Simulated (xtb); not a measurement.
C2H9AlOSi, singlet, at a GFN2-xTB geometry (such geometries of metal compounds can be far from the true shape); GFN2-xTB run with xtb 6.7.1.

A correct input:

Here is a job for xtb.
```
$ xtb mol.xyz --gfn 2 --chrg 0 --uhf 0 --json

# file mol.xyz
14

Al     0.16418219     0.80306897     0.52935491
C      1.71992852     1.91197601    -0.04275149
H      2.65378921     1.34370309     0.00714559
H      1.85268461     2.80857798     0.56567260
H      1.61632416     2.23576822    -1.08292934
C     -1.10034460     1.11363958     2.03992938
H     -1.09292977     0.27495355     2.74276804
H     -2.13109745     1.20242795     1.68352884
H     -0.87444355     2.01710462     2.60931924
O     -0.12203492    -0.58596264    -0.38609585
Si    -0.39320375    -1.92451346    -1.27014763
H     -1.59910444    -2.56410911    -0.74057254
H      0.78190080    -2.78542267    -1.12070468
H     -0.57786386    -1.49570395    -2.65807554
```

It converges to -15.83216 Eh.

Edit:
```diff
-H     -2.13109745     1.20242795     1.68352884
+H    -1.25495753    1.12695784    1.98646930
```

Predict the outcome of the edited job.

Atom 8 was placed far too close to atom 6. The run ends without an error, but with the wrong result: -4.48313 Eh against -15.83216 Eh for the correct input (11.35 Eh). Signs: gap 3.78 eV in place of 4.15 eV; gradient norm 73.963 Eh/bohr in place of 0.000 Eh/bohr.

Edit:
```diff
-$ xtb mol.xyz --gfn 2 --chrg 0 --uhf 0 --json
+$ xtb mol.xyz --gfn 2 --chrg 1 --uhf 0 --json
```

What happens when this is run?

The charge was typed as 1. The run ends without an error, but with the wrong result: -15.36370 Eh against -15.83216 Eh for the correct input (294.0 kcal/mol). Signs: gap 4.48 eV in place of 4.15 eV; gradient norm 0.030 Eh/bohr in place of 0.000 Eh/bohr.

Edit:
```diff
 # file mol.xyz
-14
+15
```

What does the program do after this edit?

The first line of the XYZ file counts one atom too many. The program stops before any SCF cycle: `-1- Error: Atom number missmatch in xyz file`.

Edit:
```diff
-$ xtb mol.xyz --gfn 2 --chrg 0 --uhf 0 --json
+$ xtb mol.xyz --gfn 2 --chrg 0 --uhf 1 --json
```

What happens when this is run?

--uhf was given the multiplicity, not the number of unpaired electrons. The program accepts it and gives the same energy as the correct input, -15.83216 Eh, so here the slip does no harm.
